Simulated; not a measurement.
C2H10B2⁺, that is diborane 1,2-di Me with one electron fewer. Total charge 1; doublet. Geometry B3LYP-D4/def2-SVP, that of the neutral singlet; atoms count from 1.

| atom | x (Å) | y (Å) | z (Å) |
| --- | --- | --- | --- |
| B1 | -0.4353 | -0.5516 | -0.9271 |
| C2 | -0.0413 | 0.7716 | -1.6992 |
| H3 | -0.9532 | -1.4764 | -1.5039 |
| H4 | -1.1917 | -0.3200 | 0.1474 |
| B5 | -0.1528 | -0.7900 | 0.8401 |
| C6 | 0.5130 | 0.3037 | 1.7689 |
| H7 | -0.5069 | -1.8530 | 1.2881 |
| H8 | 0.5813 | -1.0726 | -0.2377 |
| H9 | 0.6566 | 0.5358 | -2.5213 |
| H10 | 0.4236 | 1.5476 | -1.0724 |
| H11 | -0.9346 | 1.2108 | -2.1765 |
| H12 | 1.4164 | -0.1087 | 2.2508 |
| H13 | -0.1741 | 0.5704 | 2.5907 |
| H14 | 0.7989 | 1.2324 | 1.2520 |

**Question.** Estimate the Mulliken populations from the PBE0/def2-TZVP orbitals of the program.

**Answer.** 
```
atom  charge (e)  spin (α − β)
  B1       -0.14          0.12
  C2       -0.37          0.20
  H3        0.19          0.15
  H4        0.22          0.00
  B5       -0.14          0.12
  C6       -0.37          0.20
  H7        0.19          0.15
  H8        0.22          0.00
  H9        0.21          0.00
 H10        0.18          0.03
 H11        0.21          0.00
 H12        0.21          0.00
 H13        0.21          0.00
 H14        0.18          0.03
```
Mulliken values and Mayer orders depend strongly on the basis.

**Question.** Where does the spin sit?

**Answer.** Summed by element: B 0.25, C 0.40, H 0.35, of 1 unpaired in all. Largest on single atoms: C2 0.20, C6 0.20, H3 0.15.

**Question.** And the Mayer bond orders between bonded heavy atoms (over 0.3)?

**Answer.** B1–C2 0.94 (1.58 Å); B1–B5 0.80 (1.81 Å); B5–C6 0.94 (1.58 Å).
